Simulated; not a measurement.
Reactions of `N[SiH2]C=C[SiH3]`.

Calculated with an electronic-structure code (gas phase, PBE0-D4/def2-TZVP geometries, no zero-point term in ΔE). CCSD(T)/CBS is the MP2 limit (def2-TZVPP, def2-QZVPP) plus CCSD(T) − MP2 in def2-TZVPP, frozen cores. This one scheme is used for every species. Double bonds are as drawn, so ΔE can hold a change between cis and trans. Each species was taken in one conformer, which may not be the lowest.

(1) Order these by ΔE at CCSD(T)/CBS, lowest first. (An estimate is asked.)
A. `N[SiH2]/C=C/[SiH3]` + H₂ → `[SiH3]/C=C/[SiH3]` + NH₃
B. `N[SiH2]/C=C/[SiH3]` + CH₄ → `C[SiH2]/C=C/[SiH3]` + NH₃
C. `N[SiH2]/C=C/[SiH3]` + `F[SiH3]` → `N[SiH2][SiH2]F` + `C=C[SiH3]`
D. `N[SiH2]/C=C/[SiH3]` → `N=CC[SiH2][SiH3]`
E. `N[SiH2]/C=C/[SiH3]` + `C=CCC` → `C=C([SiH3])CC` + `C=C[SiH2]N`
F. `N[SiH2]/C=C/[SiH3]` + `O[SiH](Cl)Cl` → `[SiH3]O[SiH](Cl)Cl` + `C=C[SiH2]N`
G. `N[SiH2]/C=C/[SiH3]` + `SS` → `N[SiH2]SS` + `C=C[SiH3]`
H. `N[SiH2]/C=C/[SiH3]` + `NB(O)Cl` → `NB(Cl)O[SiH3]` + `C=C[SiH2]N`

Largest T1 diagnostic: 0.013, for `N=CC[SiH2][SiH3]`.

Results:

(1) F (-24.9 kcal/mol), H (-19.4 kcal/mol), G (-16.5 kcal/mol), E (+0.7 kcal/mol), C (+4.5 kcal/mol), A (+7.0 kcal/mol), B (+12.8 kcal/mol), D (+20.6 kcal/mol).

Wall times of runs on species here: PBE0-D4/def2-TZVP vibrational analysis (17 runs), 0.15 s to 5.3 min each. They ran on 2 to 4 threads of various AMD EPYC, Arm Neoverse and Intel Xeon processors (where recorded), plus one NVIDIA H100 GPU for one of the runs. Some shared hosts and GPUs; development build.
